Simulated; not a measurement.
The numbers below are computed, except where a source is named.
Species: the phosphorus ion P3+. Configuration: [Ne] 4s2 (not the ground configuration).

Code: a radial shooting solver on a logarithmic mesh with Libxc functionals. Model: scalar-relativistic Kohn-Sham, exchange-only r2SCAN, spin-polarised, spherical densities, finite nucleus; meta-GGA in the generalised Kohn-Sham scheme; Fermi nuclear charge, rms radius 3.1889 fm.

Energy parts (hartree):
part                  energy
total             -337.27016
kinetic            338.81286
electron-nucleus  -782.82912
Hartree            128.10381
exchange           -21.35771

Orbitals (lengths in bohr, moments of r in powers of bohr; r(90%) holds 90 % of the orbital's charge):
orbital  occ.  eigenvalue (hartree)      <r^4>    <r^2>  r(90%)
1s          2             -79.17781  0.0005413  0.01444   0.185
2s          2              -8.57145     0.1792   0.3150   0.807
2p          6              -6.67065     0.1758   0.2871   0.799
3s          0              -1.82527      13.95    2.898    2.40
3p          0              -1.40870      23.97    3.701    2.78
3d          0              -0.89306      58.82    5.622    3.51
4s          2              -0.80452      247.2    13.31    4.88
4f          0              -0.36340      480.4    18.49    5.77

The highest occupied level is 4s at -21.892 eV. The configuration is held as typed, so some empty levels lie below it. The electron density at the nucleus is 2386 e/bohr^3 (large components only). Summed over all electrons, <r^2> = 28.99 bohr^2, which gives a Langevin (diamagnetic) susceptibility term of -23 x 10^-6 cm^3/mol.

The calculation behind this took 0.18 s of wall time on one thread (processor not recorded).
